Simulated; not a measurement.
Consider the cleavage of the B–Si bond: `OB(O)[SiH3]` + `[CH3][Al]([CH3])[OH]` → `[CH3][Al]([CH3])[O]B(O)O` + SiH₄.

Calculated with an electronic-structure code (gas phase, PBE0-D4/def2-TZVP geometries, no zero-point term in ΔE). CCSD(T)/CBS adds triple-zeta CCSD(T) − MP2 to the extrapolated MP2 energy (def2 sets, frozen cores). This one scheme is used for every species. Functionals use def2-TZVPP. B3LYP here is the variant with VWN-RPA as its local correlation; programs differ in this. One conformer a species, not always the lowest.

Question: Is it downhill or uphill in electronic energy at CCSD(T)/CBS, and by how much? (Best estimate.)

Answer: Computed: Downhill: ΔE = -165.7 kJ/mol.

Question: What do these levels give: PBE, B3LYP, SCS-MP2/def2-QZVPP, HF/CBS(def2), MP2/CBS(def2), CCSD/CBS(def2)? (An estimate is asked.)

Answer: The calculation gave: PBE -146.1, B3LYP -165.4, SCS-MP2/def2-QZVPP -171.9, HF/CBS(def2) -196.2, MP2/CBS(def2) -167.9, CCSD/CBS(def2) -169.4 kJ/mol.

Largest T1 diagnostic among the species: 0.014.

From PBE to PBE0 (25 % exact exchange), in def2-TZVPP and without D4, ΔE moves by −11.9 kJ/mol. In def2-TZVPP, CCSD(T) changes the Hartree–Fock value by +26.8 kJ/mol (the triples alone add +3.7 kJ/mol) and MP2 changes it by +24.6 kJ/mol.

Wall times of runs on species here (5 to 15 atoms): PBE0-D4/def2-TZVPP single point (4 runs), 0.45 to 6.5 s each on 2 threads, plus one NVIDIA H100 GPU for one of the runs; PBE0-D4/def2-TZVP vibrational analysis (3 runs), 9 s to 4.7 min each on 2 threads. They ran on AMD EPYC 7R13 or Arm Neoverse V2 (where recorded). Some hosts and some GPUs were shared with other jobs. The program was a development build.
